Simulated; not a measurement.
Reactions of `[SiH3][O][Hf]([Cl])([Cl])[Cl]`.

Isolated molecules relaxed with PBE0-D4/def2-TZVP; ΔE leaves out vibrations. CCSD(T)/CBS is the MP2 limit (def2-TZVPP, def2-QZVPP) plus CCSD(T) − MP2 in def2-TZVPP, frozen cores. This one scheme is used for every species. Functionals use def2-TZVPP. B3LYP here is the variant with VWN-RPA as its local correlation; programs differ in this. Elements past krypton have def2 core potentials. For Br, Hf, Se outer-core shells are correlated without core-valence functions, which leaves a few kJ/mol of doubt a bond. Scalar relativity is left out up to krypton. One conformer a species, not always the lowest.

| reaction | HF/CBS(def2) (kJ/mol) | B2PLYP (kJ/mol) | B3LYP-D4 (kJ/mol) | MP2/CBS(def2) (kJ/mol) | CCSD(T)/CBS(def2) (kJ/mol) |
| --- | --- | --- | --- | --- | --- |
| `[SiH3][O][Hf]([Cl])([Cl])[Cl]` + `CO[Si](O)(O)O` → `CO[Si](O)(O)O[SiH3]` + `[OH][Hf]([Cl])([Cl])[Cl]` | -4 | 2 | -3 | 1 | 0 |
| `[SiH3][O][Hf]([Cl])([Cl])[Cl]` + `C[SeH]` → `C[Se][Hf]([Cl])([Cl])[Cl]` + `O[SiH3]` | 101 | 76 | 76 | 55 | 66 |
| `[SiH3][O][Hf]([Cl])([Cl])[Cl]` + H–F → `[F][Hf]([Cl])([Cl])[Cl]` + `O[SiH3]` | -11 | -12 | -11 | 1 | -3 |
| `[SiH3][O][Hf]([Cl])([Cl])[Cl]` + `BOCO` → `BOCO[SiH3]` + `[OH][Hf]([Cl])([Cl])[Cl]` | 33 | 31 | 28 | 28 | 29 |
| `[SiH3][O][Hf]([Cl])([Cl])[Cl]` → `[OH][Hf]([Cl])([Cl])[Cl]` + `[SiH2]` | 349 | 347 | 344 | 369 | 347 |
| `[SiH3][O][Hf]([Cl])([Cl])[Cl]` + `OB(O[SiH3])O[SiH3]` → `[SiH3]OB(O[SiH3])O[SiH3]` + `[OH][Hf]([Cl])([Cl])[Cl]` | 9 | 10 | 9 | 9 | 9 |
| `[SiH3][O][Hf]([Cl])([Cl])[Cl]` + `CC(N)N` → `CC(N)N[SiH3]` + `[OH][Hf]([Cl])([Cl])[Cl]` | 81 | 70 | 65 | 66 | 67 |
| `[SiH3][O][Hf]([Cl])([Cl])[Cl]` + `C#N` → `N#C[SiH3]` + `[OH][Hf]([Cl])([Cl])[Cl]` | 83 | 73 | 72 | 74 | 73 |
| `[SiH3][O][Hf]([Cl])([Cl])[Cl]` + HBr → `[Cl][Hf]([Cl])([Cl])[Br]` + `O[SiH3]` | 14 | 11 | 14 | 1 | 8 |
| `[SiH3][O][Hf]([Cl])([Cl])[Cl]` + `O[SiH](Br)O[SiH3]` → `[SiH3]O[SiH](Br)O[SiH3]` + `[OH][Hf]([Cl])([Cl])[Cl]` | 6 | 10 | 4 | 6 | 6 |

Largest T1 diagnostic: 0.014, for `[F][Hf]([Cl])([Cl])[Cl]`.

Wall-clock times of runs on species here (2 to 16 atoms): PBE0-D4/def2-TZVPP single point (22 runs), 0.15 to 67 s each on 2 to 4 threads, plus one NVIDIA H100 GPU for 5 of the runs; PBE0-D4/def2-TZVP vibrational analysis (17 runs), 0.9 s to 3.5 min each on 2 to 4 threads, plus one NVIDIA H100 GPU for 2 of the runs. They ran on various AMD EPYC, Arm Neoverse and Intel Xeon processors (where recorded). Some hosts and some GPUs were shared, and the program was a development build.
